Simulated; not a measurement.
Species: Ce. Configuration: [Xe] 4f1 5d1 6s2. All-electron calculation, scalar-relativistic Kohn-Sham, BLYP, spin-polarised, spherical densities, point nucleus; open shells are filled with parallel spins first (spin-orbit coupling, left out, can overturn this in heavy ions). Program: a radial shooting solver on a logarithmic mesh with Libxc functionals.

Normalised radial functions P(r) = r R(r), r in bohr:

```
   r/bohr * 6s up (the largest magnitude, 0.552, reaches the edge; | marks zero)
 0.002198                             |*
 0.002979                             |*
  0.00407                             | *
 0.005515                             | *
 0.007535                             | *
  0.01021                             | *
  0.01395                             | *
  0.01891                             | *
  0.02583                             |*
  0.03501                            *|
  0.04782                          *  |
  0.06534                         *   |
  0.08855                          *  |
    0.121                             *
   0.1639                             |   *
    0.224                             |    *
   0.3035                             |*
   0.4147                       *     |
    0.562                      *      |
   0.7678                             | *
    1.041                             |           *
    1.422                             |          *
    1.927                          *  |
    2.632         *                   |
    3.596  *                          |
    4.873      *                      |
    6.658                 *           |
    9.023                         *   |
    12.33                            *|
```

6s up: eigenvalue -3.701 eV, 5 radial nodes at r = 0.0302, 0.120, 0.314, 0.733, 1.81 bohr, <r> = 4.30 bohr, 90 % of the charge inside 6.33 bohr.

The run behind this took 0.31 s (wall time) on one thread (processor not recorded).
